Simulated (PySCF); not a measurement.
Isomers of C3H11OPSi3, one GFN2-xTB conformer each. Single-point energies are computed at PBE0/pcSseg-1 (PySCF, gas phase, no added dispersion term), electronic only.

Problem. Rank them by PBE0/pcSseg-1 energy, lowest first (kcal/mol).
A. `[CH:1]#[C:2][Si@@H:3]([O:4][SiH3:5])[Si@@H:6]([CH3:7])[PH2:8]` with C2–Si3–O4–Si5 52°, C2–Si3–Si6–C7 -104°, Si3–Si6–P8–H 51° and 143°
B. `[CH2:1]=[CH:2][SiH2:3][P:4]([SiH3:5])[SiH2:6][CH:7]=[O:8]` with C1–C2–Si3–P4 135°, C2–Si3–P4–Si5 -86°, Si3–P4–Si6–C7 21°, P4–Si6–C7–O8 -18°

Solution. A (0.0), B (29.7).

As drawn, the lower has a C≡C bond, an Si–O bond and an Si–Si bond, which the higher lacks; the higher has a C=O bond and a C=C bond outside aromatic rings, which the lower lacks. GFN2-xTB itself gives, in the same order: 0.0, 54.9. Both levels put the same isomer lowest.

Problem. Which frontier levels, dipoles and rotational constants go with these structures?

Solution. 
```tsv
SMILES	HOMO (eV, PBE0/pcSseg-1)	LUMO (eV)	dipole (D)	A, B, C (MHz)
C#C[Si@@H](O[SiH3])[Si@@H](C)P	-7.30	-0.95	0.36	1218, 639.4, 480.8
C=C[SiH2]P([SiH3])[SiH2]C=O	-6.90	-1.78	1.60	1261, 704.8, 546.6
```

Of two timed runs behind this (PBE0/pcSseg-1 NMR shielding; inputs of 19 atoms), the shorter took 43 s of wall time and the longer 48 s, on one thread of Arm Neoverse V2. The hosts were shared with other jobs.
